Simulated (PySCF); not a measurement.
Isomers of C6H11NSi.

All values: PBE0/pcSseg-1 (PySCF) at GFN2-xTB geometries, gas phase, one conformer each.

Question: Rank by the highest Hirshfeld charge on any atom, highest value first.
A. `[CH3:1][CH2:2][Si@H:3]1[CH2:4][C@H:5]([C:6]#[N:7])[CH2:8]1` with C1–C2–Si3–C4 80°
B. `[CH3:1][SiH2:2][CH2:3]/[CH:4]=[CH:5]\[CH2:6][C:7]#[N:8]` with C1–Si2–C3–C4 180°, Si2–C3–C4–C5 90°, C4–C5–C6–C7 -103°
C. `[CH2:1]=[N:2][C@:3]1([C:4](=[CH2:5])[CH3:6])[CH2:7][SiH2:8]1` with C1–N2–C3–C4 -14°, N2–C3–C4–C5 89°

Answer: A (+0.388 e), B (+0.354 e), C (+0.303 e).

Question: Rank by LUMO energy, lowest first.
A. `[N:1]#[C:2][CH2:3][C@@H:4]1[CH2:5][CH2:6][SiH2:7][CH2:8]1` with C2–C3–C4–C5 60°, C3–C4–C5–C6 -176°, C4–C5–C6–Si7 38°, C5–C6–Si7–C8 -13°, C6–Si7–C8–C4 -14°
B. `[CH:1]#[C:2][CH2:3]/[CH:4]=[N:5]\[SiH:6]([CH3:7])[CH3:8]` with C2–C3–C4–N5 115°, C4–N5–Si6–C7 133°
C. `[CH3:1][CH2:2][Si@H:3]1[CH2:4][C@H:5]([C:6]#[N:7])[CH2:8]1` with C1–C2–Si3–C4 80°
D. `[CH2:1]=[N:2][CH2:3]/[C:4]([CH3:5])=[C:6]1\[CH2:7][SiH2:8]1` with C1–N2–C3–C4 115°, N2–C3–C4–C5 68°
E. `[CH3:1][SiH2:2][CH2:3]/[CH:4]=[CH:5]\[CH2:6][C:7]#[N:8]` with C1–Si2–C3–C4 180°, Si2–C3–C4–C5 90°, C4–C5–C6–C7 -103°

Answer: B (-0.65 eV), D (-0.46 eV), E (-0.13 eV), C (0.15 eV), A (0.48 eV).

Question: Rank by the lowest Hirshfeld charge on any atom, lowest value first.
A. `[CH2:1]=[N:2][C@:3]1([C:4](=[CH2:5])[CH3:6])[CH2:7][SiH2:8]1` with C1–N2–C3–C4 -14°, N2–C3–C4–C5 89°
B. `[CH2:1]=[C:2]1[CH2:3][N:4]([SiH2:5][CH3:6])[C:7]1=[CH2:8]` with C3–N4–Si5–C6 4°
C. `[CH:1]#[C:2][CH2:3]/[CH:4]=[N:5]\[SiH:6]([CH3:7])[CH3:8]` with C2–C3–C4–N5 115°, C4–N5–Si6–C7 133°

Answer: C (-0.232 e), B (-0.212 e), A (-0.169 e).

All values together:

```
                  SMILES  μ (D)  HOMO (eV)  LUMO (eV)  lowest IAO charge (e)  highest IAO charge (e)  lowest Hirshfeld charge (e)  highest Hirshfeld charge (e)
       C[SiH2]C/C=C\CC#N   4.18      -7.31      -0.13             -0.718 (C)             +0.777 (Si)                   -0.233 (N)                   +0.354 (Si)
     C=C1CN([SiH2]C)C1=C   1.78      -5.76      -0.71             -0.721 (C)             +0.897 (Si)                   -0.212 (C)                   +0.383 (Si)
   N#CC[C@@H]1CC[SiH2]C1   3.85      -8.46       0.48             -0.549 (C)             +0.743 (Si)                   -0.231 (N)                   +0.349 (Si)
      C#CC/C=N\[SiH](C)C   0.97      -6.79      -0.65             -0.726 (C)             +1.028 (Si)                   -0.232 (N)                   +0.398 (Si)
   C=NC/C(C)=C1\C[SiH2]1   1.12      -6.97      -0.46             -0.532 (C)             +0.633 (Si)                   -0.174 (C)                   +0.302 (Si)
C=N[C@]1(C(=C)C)C[SiH2]1   1.12      -6.34      -0.44             -0.520 (C)             +0.633 (Si)                   -0.169 (C)                   +0.303 (Si)
  CC[Si@H]1C[C@H](C#N)C1   5.01      -8.20       0.15             -0.545 (C)             +0.900 (Si)                   -0.241 (N)                   +0.388 (Si)
```

Conformers: `[CH3:1][SiH2:2][CH2:3]/[CH:4]=[CH:5]\[CH2:6][C:7]#[N:8]` with C1–Si2–C3–C4 180°, Si2–C3–C4–C5 90°, C4–C5–C6–C7 -103°; `[CH2:1]=[C:2]1[CH2:3][N:4]([SiH2:5][CH3:6])[C:7]1=[CH2:8]` with C3–N4–Si5–C6 4°; `[N:1]#[C:2][CH2:3][C@@H:4]1[CH2:5][CH2:6][SiH2:7][CH2:8]1` with C2–C3–C4–C5 60°, C3–C4–C5–C6 -176°, C4–C5–C6–Si7 38°, C5–C6–Si7–C8 -13°, C6–Si7–C8–C4 -14°; `[CH:1]#[C:2][CH2:3]/[CH:4]=[N:5]\[SiH:6]([CH3:7])[CH3:8]` with C2–C3–C4–N5 115°, C4–N5–Si6–C7 133°; `[CH2:1]=[N:2][CH2:3]/[C:4]([CH3:5])=[C:6]1\[CH2:7][SiH2:8]1` with C1–N2–C3–C4 115°, N2–C3–C4–C5 68°; `[CH2:1]=[N:2][C@:3]1([C:4](=[CH2:5])[CH3:6])[CH2:7][SiH2:8]1` with C1–N2–C3–C4 -14°, N2–C3–C4–C5 89°; `[CH3:1][CH2:2][Si@H:3]1[CH2:4][C@H:5]([C:6]#[N:7])[CH2:8]1` with C1–C2–Si3–C4 80°.

Timing: 7 timed runs behind this (PBE0/pcSseg-1 NMR shielding; inputs of 19 atoms) needed 24 to 75 s of wall time each (median 46 s), on one thread of various AMD EPYC and Arm Neoverse processors. The hosts were shared with other jobs.
